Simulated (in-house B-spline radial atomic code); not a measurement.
Orbital energies and mean radii along the 49-electron series, configuration [Kr] 4d10 4f3. The effective charge is n√(-2ε), a non-relativistic measure. Computed with an all-electron radial atomic-structure program (B-spline basis): Dirac-Hartree-Fock, average of the configuration, finite nuclei.

For ions that NIST doesn't list, the configuration is carried over from the isoelectronic series.

```
  ion    Z  energy of 3d5/2 (Eh)  mean radius of 3d5/2 (bohr)  energy of 4p1/2 (Eh)  mean radius of 4p1/2 (bohr)  energy of 4d3/2 (Eh)  mean radius of 4d3/2 (bohr)  energy of 4p3/2 (Eh)  mean radius of 4p3/2 (bohr)  effective charge of 3d5/2
Cn63+  112               -353.81                      0.10939               -218.51                      0.21468               -173.27                      0.23833               -186.81                      0.24988                     79.803
Fl65+  114                     ?                            ?                     ?                            ?                     ?                            ?                     ?                            ?                          ?
Mc66+  115                     ?                            ?                     ?                            ?                     ?                            ?                     ?                            ?                          ?
Lv67+  116               -389.99                      0.10487               -247.43                      0.20087               -193.57                      0.22641               -207.91                      0.23799                     83.785
Ts68+  117               -399.31                       0.1038               -255.13                      0.19753               -198.82                      0.22359               -213.37                      0.23518                      84.78
Og69+  118               -408.74                      0.10275               -263.03                      0.19424               -204.16                      0.22084                -218.9                      0.23242                     85.775
```

(1) Fill in the row of Fl65+.

(2) Fill in the row of Mc66+.

(3) How does the screening of 3d5/2 change?

Answers

(1) energy of 3d5/2 (Eh): -371.68; mean radius of 3d5/2 (bohr): 0.10709; energy of 4p1/2 (Eh): -232.61; mean radius of 4p1/2 (bohr): 0.20768; energy of 4d3/2 (Eh): -183.27; mean radius of 4d3/2 (bohr): 0.23223; energy of 4p3/2 (Eh): -197.21; mean radius of 4p3/2 (bohr): 0.2438; effective charge of 3d5/2: 81.794.

(2) energy of 3d5/2 (Eh): -380.78; mean radius of 3d5/2 (bohr): 0.10597; energy of 4p1/2 (Eh): -239.93; mean radius of 4p1/2 (bohr): 0.20425; energy of 4d3/2 (Eh): -188.38; mean radius of 4d3/2 (bohr): 0.22929; energy of 4p3/2 (Eh): -202.52; mean radius of 4p3/2 (bohr): 0.24087; effective charge of 3d5/2: 82.79.

(3) Z less the effective charge goes from 32.20 at Z = 112 to 32.23 at Z = 118.

Timing: 6 timed runs behind this needed 0.51 to 1.4 s of wall time each (median 0.71 s), on one thread (processor not recorded).
